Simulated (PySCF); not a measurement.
## Electron correlation in Rn⁺ (radon, charge +1)

[Xe] 4f14 5d10 6s2 6p4 6d1, one real determinant (an excited configuration). Calculation: PySCF 2.14, in aug-cc-pwCVDZ-PP with ECP60MDF (6s5p4d1f, 48 functions); scalar relativity through the core potential. Frozen: 5s2 5p6 5d10; 7 electrons correlated.

| level | correlation energy (mhartree) |
| --- | --- |
| CCSD | -74.22 |
| (T) | -3.37 |
| CCSD(T) | -77.59 |

Diagnostics: T1 = 0.0048, D1 = 0.0136, largest double amplitude 0.192.

Problem. Is a single reference adequate?

Solution. Not fully. The real determinant used has ⟨L²⟩ near 8 against 12 for a pure F term, so it mixes terms. Spin-orbit coupling is strong in this species (close to jj coupling), so the high-spin LS determinant is a model state, not a physical level. The outer electron is Rydberg-like, and this basis confines it to a smaller radius and binds it less than a complete one would. A double-excitation amplitude exceeds 0.15, a sign of near-degeneracy.

The reference is one real determinant that mixes LS terms of this configuration.

Spin-orbit coupling is strong in this species, so the high-spin LS determinant is a model state.
